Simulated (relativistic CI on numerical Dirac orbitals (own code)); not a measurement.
What each ingredient does to the levels of Lr91+

Base calculation: Dirac-Coulomb-Breit CI, KLI orbitals optimised for each configuration, model QED (radiative potential, 1s self-energy scaled to tabulated hydrogen-like ionisation energies), unscaled Slater integrals.

Configurations in the expansion (outside the closed core [Ne]): 3s2, 3s 3p, 3p2, 3s 3d, 3d2, 3p 3d, 3p 4s, 3s 4s, 3d 4s, 3s 4p, 3s 4d, 3s 4f, 3s 5s, 3s 5p, 4s2, 3s 5d. Levels of other configurations are missing.

The lowest level and the first level of each name with at least 55 % of one term (blank where a level has no safe partner in the second run):

| Level | Base (eV) | Shift (eV) |
| --- | --- | --- |
| 3s2 1S_0 | 0.00 | 0.00 |
| 3s 3p 3P°_0 | 245.36 | -15.14 |
| 3s 3p 3P°_1 | 271.37 | -13.64 |
| 3p2 3P_0 | 579.17 | -30.79 |
| 3s 3p 3P°_2 | 2164.98 | +4.69 |
| 3s 3p 1P°_1 | 2221.96 | +3.73 |
| 3p2 3P_1 | 2474.21 | -11.22 |
| 3s 3d 3D_1 | 2489.31 | +6.90 |
| 3p 3d 3F°_2 | 2749.52 | -6.74 |
| 3s 3d 3D_3 | 2867.19 | +15.82 |
| 3s 3d 1D_2 | 2893.01 | +14.42 |
| 3p2 3P_2 | 4403.67 | +7.90 |
| 3p2 1S_0 | 4434.50 | +5.97 |
| 3p 3d 3P°_1 | 4709.18 | +10.65 |

At this charge energies of transitions that change n are usually good to better than 1 %, and those within a shell (Δn = 0) to a few per cent.

(1) One thing was changed in a second run, which moved the levels as shown. Which?
A. configuration mixing switched off
B. only the first 3 configurations
C. QED terms removed
D. Breit term removed

Answers

(1) D. Breit term removed. The Breit term mainly narrows fine-structure intervals, so removing it widens them.

LS names give the leading component of a level, which can be under half, so a name can repeat, a term be missing and a line seem to break the LS rules.

Of two timed runs behind this, the shorter took 0.39 s of wall time and the longer 0.83 s, on one thread (processor not recorded).
